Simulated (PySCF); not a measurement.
Order these species by their calculated properties.

Species are written as SMILES; each is one conformer at its optimised geometry, gas phase, non-relativistic unless stated; the electronic structure was computed with PySCF and density fitting.

The conformers computed, where there is a choice (atom-mapped SMILES and torsion angles):
- `[CH3:1][C:2](=[O:3])[CH2:4][O:5][CH2:6][Si@H:7]([CH3:8])[SiH3:9]`: C1–C2–C4–O5 40°, C2–C4–O5–C6 75°, C4–O5–C6–Si7 -178°, O5–C6–Si7–C8 -53°
- `[CH3:1][C@@H:2]([SiH3:3])[C@@:4]([CH3:5])([CH:6]=[O:7])[C:8]([NH2:9])=[O:10]`: C1–C2–C4–C5 46°, C2–C4–C6–O7 179°, C2–C4–C8–N9 169°, H–N9–C8–C4 173°, H–N9–C8–C4 17°
- `[CH3:1][O:2][C@@:3]1([O:4][SiH2:5][OH:6])[CH2:7][C@H:8]1[F:9]`: C1–O2–C3–O4 71°, O2–C3–O4–Si5 46°, C3–O4–Si5–O6 180°, H–O6–Si5–O4 -29°
- `[CH3:1][C:2]([CH3:3])([CH3:4])[SiH2:5][PH:6][SiH2:7][Cl:8]`: C1–C2–Si5–P6 -174°, C2–Si5–P6–Si7 109°, Si5–P6–Si7–Cl8 -77°
- `[CH3:1]/[N:2]=[CH:3]/[C@@:4]1([SiH3:5])[CH2:6][C@@H:7]1[C:8]([CH3:9])=[O:10]`: N2–C3–C4–Si5 159°, C6–C7–C8–C9 131°
- `[CH3:1][O:2][C@H:3]1[CH2:4][C@@H:5]([SiH2:6][O:7][SiH3:8])[CH2:9]1`: C1–O2–C3–C4 76°, C4–C5–Si6–O7 -178°
- `[F:1][C@@:2]1([Cl:3])[CH:4][C@H:5]1[CH2:6][Cl:7]`: C4–C5–C6–Cl7 -87°
- `[CH3:1][c:2]1[cH:3][cH:4][cH:5][cH:6][c:7]1[OH:8]`: H–O8–C7–C6 180°

The conformers of `OC[C@@H]1O[C@@H](F)CO[SiH2]1`, `F[C@H]1CO[C@H](O[SiH3])OC1`, `CN[SiH2]OC(=O)/C=C\O[SiH3]` and `C[SiH2][C@H](OC1CC1)C(N)=O` aren't listed.

Question: Rank by HOMO–LUMO gap, lowest first (PBE0/pcSseg-1 at GFN2-xTB geometries).
A. `[Si@@H]([SiH3])(COCC(=O)C)C`
B. `CO[C@@]1(O[SiH2]O)C[C@H]1F`
C. `C[C@@H]([SiH3])[C@@](C)(C=O)C(N)=O`
D. `CC(C)(C)[SiH2]P[SiH2]Cl`

Answer: C (6.12 eV), A (6.37 eV), D (7.19 eV), B (8.41 eV).

Question: Rank by dipole moment, lowest first (PBE0/pcSseg-1 at GFN2-xTB geometries).
A. `C/N=C/[C@@]1([SiH3])C[C@@H]1C(C)=O`
B. `O([SiH2]O)[C@@]1(C[C@H]1F)OC`
C. `CC(=O)COC[Si@H](C)[SiH3]`
D. `O=C[C@@](C)(C(=O)N)[C@H]([SiH3])C`

Answer: B (1.18 D), C (2.07 D), A (2.81 D), D (3.13 D).

Q: By how much do the two ends of that ranking differ?

A: By 1.95 D, between `C[C@@H]([SiH3])[C@@](C)(C=O)C(N)=O` and `CO[C@@]1(O[SiH2]O)C[C@H]1F`.

Question: Rank by HOMO energy, highest first (PBE0/pcSseg-1 at GFN2-xTB geometries).
A. `C(=O)([C@H]1C[C@]1([SiH3])/C=N/C)C`
B. `CN[SiH2]OC(=O)/C=C\O[SiH3]`
C. `C[SiH2][C@H](OC1CC1)C(N)=O`
D. `C(=O)[C@@](C)(C(N)=O)[C@H]([SiH3])C`
E. `CO[C@H]1C[C@@H]([SiH2]O[SiH3])C1`
F. `OC[C@@H]1O[C@@H](F)CO[SiH2]1`
G. `F[C@H]1CO[C@H](O[SiH3])OC1`

Answer: B (-6.65 eV), C (-6.99 eV), E (-7.13 eV), A (-7.24 eV), F (-7.41 eV), D (-7.64 eV), G (-7.87 eV).

Q: By how much do the two ends of that ranking differ?

A: By 1.22 eV, between `CN[SiH2]OC(=O)/C=C\O[SiH3]` and `F[C@H]1CO[C@H](O[SiH3])OC1`.

Question: Rank by smallest rotational constant, highest first (GFN2-xTB).
A. `[C@](C=O)(C(N)=O)(C)[C@H]([SiH3])C`
B. `CO[C@H]1C[C@@H]([SiH2]O[SiH3])C1`
C. `N(/C)=C\[C@]1(C[C@@H]1C(C)=O)[SiH3]`
D. `CC(C)(C)[SiH2]P[SiH2]Cl`
E. `[CH]1CCCOCN1` [radical]
F. `CC1=CC=CC=C1O`
G. `F[C@@]1(Cl)[CH][C@H]1CCl` [radical]

Answer: E (1.894 GHz), F (1.338 GHz), A (0.909 GHz), G (0.736 GHz), C (0.607 GHz), D (0.492 GHz), B (0.386 GHz).

Cost: 13 timed runs behind this (inputs of 11 to 23 atoms) took 52 s to 3.2 min of wall time each (median 75 s), on one thread of various Arm Neoverse and Intel Xeon processors (where recorded). Some hosts were shared, so the times are rough.
